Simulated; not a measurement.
Results of a calculation; reference values are marked as such.
Correlation energies from several functionals, in hartree. Species: Be+ [He] 2s1; Al3+ [Ne]; Lr2+ [Rn] 5f14 7s1; Eu [Xe] 4f7 6s2. Level of theory: non-relativistic Kohn-Sham, exchange-only B88, spin-polarised, spherical densities, point nucleus (a radial shooting solver on a logarithmic mesh with Libxc functionals). Every spin shell is full or empty, so the densities are truly spherical. Functionals are evaluated on that one density, not self-consistently.

functional        Be+      Al3+     Lr2+       Eu
PW92         -0.17269  -0.84868  -11.005  -6.1708
PZ           -0.17190  -0.84581  -11.019  -6.1640
Wigner       -0.10846  -0.53208  -5.4787  -3.2890
Chachiyo     -0.16928  -0.83359  -10.896  -6.0874
PBE         -0.053735  -0.38226  -6.6288  -3.5196
PBEsol      -0.068571  -0.45059  -7.3751  -3.9674
LYP         -0.061515  -0.42117  -5.6490  -3.2438
PW91        -0.061822  -0.42319  -7.0902  -3.7928
AM05         -0.15096  -0.76572  -10.429  -5.7772
TPSS        -0.051946  -0.38564  -6.6237  -3.5217
revTPSS     -0.054850  -0.39482  -6.6686  -3.5606
r2SCAN      -0.050313  -0.37539  -6.7005  -3.5832
B95         -0.062044  -0.45296  -8.3080  -4.3408
Tao-Mo      -0.036968  -0.34608  -6.5117  -3.4226

Timing: 4 timed runs behind this took 0.12 to 0.51 s of wall time each, on one thread (processor not recorded).
